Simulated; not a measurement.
Br I, 35 electrons, occupied as [Ar] 3d10 4s2 4p5.

Calculated with a radial shooting solver on a logarithmic mesh with Libxc functionals: Dirac Kohn-Sham, PBE, spin-unpolarised, spherical densities, finite nucleus; open shells fill j = l - 1/2 first; Fermi nuclear charge, rms radius 4.1629 fm.

Energy parts (eV):
total: -70928.563
kinetic: 72730.957
electron-nucleus: -171313.773
Hartree: 30163.206
exchange-correlation: -2508.953

Orbitals (lengths in bohr, moments of r in powers of bohr):
[
 {"orbital": "1s1/2", "occ.": "2", "eigenvalue (eV)": "-13313.18", "<r^2>": "0.002461", "small-component weight": "1.61e-02"},
 {"orbital": "2s1/2", "occ.": "2", "eigenvalue (eV)": "-1732.181", "<r^2>": "0.04230", "small-component weight": "3.18e-03"},
 {"orbital": "2p1/2", "occ.": "2", "eigenvalue (eV)": "-1559.824", "<r^2>": "0.03252", "small-component weight": "3.18e-03"},
 {"orbital": "2p3/2", "occ.": "4", "eigenvalue (eV)": "-1512.321", "<r^2>": "0.03396", "small-component weight": "3.10e-03"},
 {"orbital": "3s1/2", "occ.": "2", "eigenvalue (eV)": "-237.9172", "<r^2>": "0.3498", "small-component weight": "7.66e-04"},
 {"orbital": "3p1/2", "occ.": "2", "eigenvalue (eV)": "-177.9931", "<r^2>": "0.3637", "small-component weight": "7.14e-04"},
 {"orbital": "3p3/2", "occ.": "4", "eigenvalue (eV)": "-171.1592", "<r^2>": "0.3773", "small-component weight": "6.94e-04"},
 {"orbital": "3d3/2", "occ.": "4", "eigenvalue (eV)": "-67.2838", "<r^2>": "0.4292", "small-component weight": "5.73e-04"},
 {"orbital": "3d5/2", "occ.": "6", "eigenvalue (eV)": "-66.1989", "<r^2>": "0.4352", "small-component weight": "5.68e-04"},
 {"orbital": "4s1/2", "occ.": "2", "eigenvalue (eV)": "-20.0968", "<r^2>": "3.224", "small-component weight": "1.12e-04"},
 {"orbital": "4p1/2", "occ.": "2", "eigenvalue (eV)": "-8.1702", "<r^2>": "5.077", "small-component weight": "7.48e-05"},
 {"orbital": "4p3/2", "occ.": "3", "eigenvalue (eV)": "-7.6751", "<r^2>": "5.328", "small-component weight": "7.16e-05"}
]

The highest occupied level is 4p3/2 at -7.675 eV. The electron density at the nucleus is 4.437e+04 e/bohr^3.

Run on one thread of a shared host, so times are rough (AMD EPYC 7R43 64-Core Processor): 0.09 s of CPU time, 0.09 s wall, 14 iterations on 2381 mesh points.
